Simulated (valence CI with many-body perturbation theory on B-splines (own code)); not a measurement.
The numbers below are computed, except where a source is named.
## Level structure of Es XVIII

Level of theory: configuration interaction combined with many-body perturbation theory (CI+MBPT): four valence electrons over a frozen Dirac-Fock core [Xe] 4f14 5d10, radial functions for each j: 7 s, 7 p, 7 d, 7 f, 4 g, 2 h, with the one-electron correlation potential Σ1, the two-electron term Σ2, the three-electron term Σ3, Breit, model QED; selected CI, second order for the rest, scaled by the run's own slope (own B-spline code, finite nucleus).

No measured levels were compared; by estimate terms of the open shell hold to a few per cent of their energy, and close levels can change places; configurations with another count of f electrons can be misplaced by thousands of cm⁻¹.

Levels 1 to 45 of 236, with energies above the lowest level, (5f5/2^2 6s^2) J=4. "Leading %" is the weight of the configuration and term that name the level; weights of strongly mixed levels are sums over their largest components and can fall short. In the jj column 3d3/2^4 stands for four electrons in 3d with j = 3/2.

| No. | Configuration | Term | J | E (cm⁻¹) | Leading % | g | Leading jj |
| --- | --- | --- | --- | --- | --- | --- | --- |
| 1 | 5f2.6s2 | 3H | 4 | 0.0 | 82 | 0.836 | 5f5/2^2 6s^2 (97 %) |
| 2 | 5f2.6s2 | 3F | 2 | 7869 | 70 | 0.759 | 5f5/2^2 6s^2 (85 %) |
| 3 | 5f2.6s2 | 3H | 5 | 21098 | 99 | 1.032 | 5f5/2 5f7/2 6s^2 (99 %) |
| 4 | 5f.6s2.6p | 3G | 3 | 22621 | 61 | 0.865 | 5f5/2 6s^2 6p1/2 (84 %) |
| 5 | 5f2.6s2 | 1G | 4 | 25244 | 42 | 1.066 | 5f5/2 5f7/2 6s^2 (91 %) |
| 6 | 5f2.6s2 | 3F | 3 | 27472 | 81 | 1.048 | 5f5/2 5f7/2 6s^2 (81 %) |
| 7 | 5f2.6s2 | 3P | 0 | 33996 | 71 |  | 5f5/2^2 6s^2 (80 %) |
| 8 | 5f.6s2.6p | 3F | 2 | 34171 | 39 | 0.846 | 5f5/2 6s^2 6p1/2 (80 %) |
| 9 | 5f2.6s2 | 3H | 6 | 36411 | 79 | 1.131 | 5f5/2 5f7/2 6s^2 (56 %) |
| 10 | 5f2.6s2 | 3P | 2 | 43739 | 43 | 1.173 | 5f5/2 5f7/2 6s^2 (77 %) |
| 11 | 5f2.6s2 | 3F | 4 | 49790 | 62 | 1.157 | 5f7/2^2 6s^2 (88 %) |
| 12 | 5f2.6s2 | 3P | 1 | 50048 | 99 | 1.500 | 5f5/2 5f7/2 6s^2 (99 %) |
| 13 | 5f.6s2.6p | 3D | 3 | 51584 | 49 | 1.187 | 5f7/2 6s^2 6p1/2 (96 %) |
| 14 | 5f2.6s2 | 1I | 6 | 56033 | 79 | 1.033 | 5f7/2^2 6s^2 (56 %) |
| 15 | 5f.6s2.6p | 3G | 4 | 58159 | 36 | 1.075 | 5f7/2 6s^2 6p1/2 (81 %) |
| 16 | 6s2.6p2 | 3P | 0 | 67890 | 55 |  | 6s^2 6p1/2^2 (78 %) |
| 17 | 5f2.6s2 | 3P | 2 | 68464 | 53 | 1.255 | 5f7/2^2 6s^2 (93 %) |
| 18 | 5f2.6s2 | 1S | 0 | 107730 | 81 |  | 5f7/2^2 6s^2 (76 %) |
| 19 | 5f3.6s | 5I° | 4 | 200350 | 76 | 0.643 | 5f5/2^3 6s (80 %) |
| 20 | 5f3.6s | 5I° | 5 | 208330 | 67 | 0.927 | 5f5/2^3 6s (64 %) |
| 21 | 5f2.6s.6p | 5I° | 4 | 214810 | 57 | 0.708 | 5f5/2^2 6s 6p1/2 (91 %) |
| 22 | 5f3.6s | 5F° | 1 | 217280 | 51 | 0.296 | 5f5/2^3 6s (73 %) |
| 23 | 5f3.6s | 5F° | 2 | 218290 | 18 | 1.063 | 5f5/2^3 6s (49 %) |
| 24 | 5f3.6s | 5I° | 6 | 221670 | 87 | 1.072 | 5f5/2^2 5f7/2 6s (83 %) |
| 25 | 5f3.6s | 5G° | 2 | 222580 | 27 | 0.638 | 5f5/2^3 6s (48 %) |
| 26 | 5f3.6s | 5I° | 5 | 228790 | 26 | 1.016 | 5f5/2^2 5f7/2 6s (61 %) |
| 27 | 5f2.6s.6p | 5I° | 5 | 230450 | 46 | 0.963 | 5f5/2^2 6s 6p1/2 (68 %) |
| 28 | 5f3.6s | 5G° | 3 | 230530 | 43 | 1.002 | 5f5/2^3 6s (48 %) |
| 29 | 5f3.6s | 5S° | 2 | 231060 | 36 | 1.397 | 5f5/2^2 5f7/2 6s (63 %) |
| 30 | 5f3.6s | 5F° | 3 | 231930 | 57 | 1.171 | 5f5/2^2 5f7/2 6s (66 %) |
| 31 | 5f3.6s | 3G° | 4 | 232540 | 26 | 1.029 | 5f5/2^2 5f7/2 6s (74 %) |
| 32 | 5f3.6s | 5I° | 7 | 232660 | 83 | 1.154 | 5f5/2 5f7/2^2 6s (51 %) |
| 33 | 5f3.6s | 5G° | 2 | 234930 | 41 | 0.605 | 5f5/2^2 5f7/2 6s (32 %) |
| 34 | 5f2.6s.6p | 5H° | 3 | 238060 | 44 | 0.670 | 5f5/2^2 6s 6p1/2 (88 %) |
| 35 | 5f3.6s | 3I° | 5 | 238380 | 44 | 1.047 | 5f5/2^2 5f7/2 6s (82 %) |
| 36 | 5f3.6s | 5F° | 4 | 240230 | 17 | 1.055 | 5f5/2^2 6s 6p1/2 (45 %) |
| 37 | 5f3.6s | 5F° | 1 | 241960 | 37 | 0.715 | 5f5/2^2 5f7/2 6s (67 %) |
| 38 | 5f3.6s | 5F° | 4 | 242070 | 31 | 1.098 | 5f5/2^2 5f7/2 6s (37 %) |
| 39 | 5f3.6s | 5I° | 8 | 242140 | 70 | 1.206 | 5f5/2 5f7/2^2 6s (46 %) |
| 40 | 5f3.6s | 5F° | 2 | 242750 | 20 | 1.170 | 5f5/2^2 5f7/2 6s (52 %) |
| 41 | 5f3.6s | 3K° | 6 | 243330 | 39 | 1.005 | 5f5/2^2 5f7/2 6s (80 %) |
| 42 | 5f2.6s.6p | 5G° | 5 | 243510 | 17 | 1.076 | 5f5/2 5f7/2 6s 6p1/2 (63 %) |
| 43 | 5f3.6s | 5G° | 3 | 244360 | 33 | 0.964 | 5f5/2^2 5f7/2 6s (45 %) |
| 44 | 5f3.6s | 5G° | 4 | 244900 | 51 | 1.073 | 5f5/2^2 5f7/2 6s (65 %) |
| 45 | 5f3.6s | 3G° | 3 | 246530 | 27 | 1.009 | 5f5/2^2 5f7/2 6s (55 %) |

Where two levels of one J and parity lie close, their mixing, g and order are uncertain.

The ionisation energy to 5f.6s2 2F°_5/2 of the next ion comes out as 331.54 eV (NIST: 342 ± 17 eV (theoretical)). All 236 levels together are meant to be complete up to 491810 cm⁻¹.

The calculation behind this took 5.1 min on one thread of Intel Xeon at 2.3 GHz. The host was shared with other jobs.
